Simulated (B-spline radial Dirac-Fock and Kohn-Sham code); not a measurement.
## Characteristic X-ray lines: At³⁶⁺

System: astatine as At³⁶⁺, configuration [Kr] 4d10 4f3.

Method: Dirac-Fock ΔSCF + Breit + QED. Computed with a radial finite-basis atomic code. A line energy is the difference of two single-hole energies; the list is a selection of electric-dipole transitions between resolved j subshells. Correlation energy is missing from these numbers.

```csv
line,energy (keV),wavelength (Å)
Kβ2' (K-N3),95.136,0.13032
Kβ2'' (K-N2),94.964,0.13056
Kβ1 (K-M3),92.324,0.13429
Kβ3 (K-M2),91.732,0.13516
Kα1 (K-L3),81.511,0.15211
Kα2 (K-L2),78.942,0.15706
Lγ3 (L1-N3),16.905,0.73340
Lγ2 (L1-N2),16.734,0.74091
Lγ1 (L2-N4),16.423,0.75492
Lγ5 (L2-N1),15.881,0.78070
Lβ3 (L1-M3),14.094,0.87971
Lβ1 (L2-M4),13.889,0.89270
```
